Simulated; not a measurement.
Reactions of `BNC`.

Program: an electronic-structure code. Geometries: PBE0-D4/def2-TZVP. ΔE: electronic, gas phase. CCSD(T)/CBS adds triple-zeta CCSD(T) − MP2 to the extrapolated MP2 energy (def2 sets, frozen cores). This one scheme is used for every species. Double bonds are as drawn, so ΔE can hold a change between cis and trans. Functionals use def2-TZVPP. For Br, Ga, Ge, Se outer-core shells are correlated without core-valence functions, which leaves a few kJ/mol of doubt a bond. Scalar relativity is left out up to krypton. One conformer a species, not always the lowest.

```tsv
reaction	PBE-D4 (kJ/mol)	CCSD/CBS(def2) (kJ/mol)	CCSD(T)/CBS(def2) (kJ/mol)
`BNC` + `N[SiH3]` → `BN[SiH3]` + CH₃NH₂	20	16	16
`BNC` + `OCO` → `BOCO` + CH₃NH₂	24	17	18
`BNC` + `N/C=C(\N)C=O` → `CNBN` + `N/C=C/C=O`	-136	-145	-142
`BNC` + `[Cl][Al]([Cl])[SeH]` → `C[Se][Al]([Cl])[Cl]` + `BN`	-21	-20	-22
`BNC` + `[BH2][GaH][F]` → `[BH2][Ga]([BH2])[F]` + CH₃NH₂	176	169	171
`BNC` + `[GeH][Br]` → `CNBBr` + `[GeH2]`	63	54	54
`BNC` + `BC[SiH](C)F` → `CBNC` + `BC[SiH2]F`	10	9	10
`BNC` + `NC(F)S` → `BNC(F)S` + CH₃NH₂	24	19	19
`BNC` + `C=C=C(Cl)O[SiH3]` → `CNB[SiH3]` + `C=C=C(O)Cl`	76	101	98
`BNC` + `OBF` → `BOBF` + CH₃NH₂	56	40	43
```

Largest T1 diagnostic: 0.016, for `N/C=C/C=O`.

Wall times of runs on species here (3 to 13 atoms): PBE-D4/def2-TZVPP single point (27 runs), 0.6 to 4.3 s each; PBE0-D4/def2-TZVP vibrational analysis (23 runs), 3 s to 3.5 min each. They ran on 2 to 4 threads of various AMD EPYC, Arm Neoverse and Intel Xeon processors (where recorded). Some hosts were shared with other jobs. The program was a development build.
